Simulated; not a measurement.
**Group exchange: C3H6 + C2H7NSi → C2H6Si + C3H7N**

Species: C3H6 (propene) `C=CC`, singlet; C2H7NSi `C=CN[SiH3]`, singlet; C2H6Si (vinylsilane) `C=C[SiH3]`, singlet; C3H7N (N-methylethenamine) `C=CNC`, singlet. The partners trade CH3 for SiH3: C–CH3 and N–SiH3 bonds give way to C–SiH3 and N–CH3.

Shapes, held fixed at every level: PBE0-D4/def2-TZVP. Flexible molecules stand in one conformer, not always the lowest. Programs: an electronic-structure code. The zero-point and thermal change to 298 K, harmonic and unscaled (PBE0-D4/def2-TZVP), is +0.6 kJ/mol.

```tsv
level	kind	ΔH(298 K) (kJ/mol)	less CCSD(T)/CBS estimate	core time (sum over the molecules)
HF/def2-TZVPP	Hartree–Fock	+93.8	+3.2	–
SPW92/def2-TZVPP	LDA	+83.7	-6.9	8.6 s
B3LYP-D4/def2-TZVPP	global hybrid	+88.0	-2.6	31 s
r2SCAN0-D4/def2-TZVPP	global hybrid	+90.3	-0.3	31 s
CCSD(T)/def2-SVP	coupled cluster or CI	+81.9	-8.7	21 s
CCSD(T)/def2-TZVPP	coupled cluster or CI	+89.3	-1.3	4.8 min
CCSD(T)/CBS estimate	coupled cluster or CI	+90.6	0.0	7.4 min
```

The highest level, CCSD(T)/CBS estimate, gives ΔH(298 K) = +90.6 kJ/mol; the levels span +81.9 to +93.8. The column of differences is taken from that level and isn't an error. No measured value is set beside it here. The CBS estimate extrapolates MP2 from def2-TZVPP and def2-QZVPP and adds CCSD(T) − MP2 in the triple-zeta set, cores frozen. Core time is wall time times threads, on shared x86 and Arm servers, and rough.

Timing: 24 of the runs behind this (inputs of 9 to 11 atoms) needed 0.6 s to 2.2 min of wall time each (median 4.1 s), on 2 threads of AMD EPYC 7R13 (where recorded), plus one NVIDIA H100 GPU for 2 of the runs. Some hosts and some GPUs were shared, and the program was a development build.
